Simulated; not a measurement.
Results of a calculation; reference values are marked as such.
Cr2+, configuration [Ne] 3s1.5 3p6 3d4.5 (fractional occupations, a model configuration).

Code: a radial shooting solver on a logarithmic mesh with Libxc functionals. Model: Dirac Kohn-Sham, LDA (Slater exchange, Perdew-Wang correlation), spin-unpolarised, spherical densities, point nucleus; open shells are shared between the two j in proportion to 2j + 1.

Energy parts (hartree):
part                       energy
total                 -1046.31563
kinetic                1058.06511
electron-nucleus      -2483.55369
Hartree                 425.07997
exchange-correlation    -45.90703

Orbitals (lengths in bohr, moments of r in powers of bohr; <r^-3> diverges for s and p1/2; r(max) is where P^2 peaks):
orbital  occ.  eigenvalue (hartree)  <r^-3>   r(max)  small-component weight
1s1/2       2             -216.4428       -  0.04168                7.40e-03
2s1/2       2             -25.29352       -   0.2440                1.32e-03
2p1/2       2             -21.64441       -   0.1960                1.31e-03
2p3/2       4             -21.32709   354.2   0.1983                1.29e-03
3s1/2     1.5              -3.51321       -   0.7755                2.84e-04
3p1/2       2              -2.49612       -   0.7895                2.49e-04
3p3/2       4              -2.45756   43.31   0.7965                2.46e-04
3d3/2     1.8              -0.87555   3.568   0.8087                1.53e-04
3d5/2     2.7              -0.87195   3.517   0.8111                1.53e-04

The highest occupied level is 3d5/2 at -23.727 eV. Summed over all electrons, <r^2> = 17.00 bohr^2, which gives a Langevin (diamagnetic) susceptibility term of -13.5 x 10^-6 cm^3/mol.

Cost: the calculation behind this took 0.11 s of wall time on one thread of Arm Neoverse N1. The host was shared with other jobs, which can slow a run.
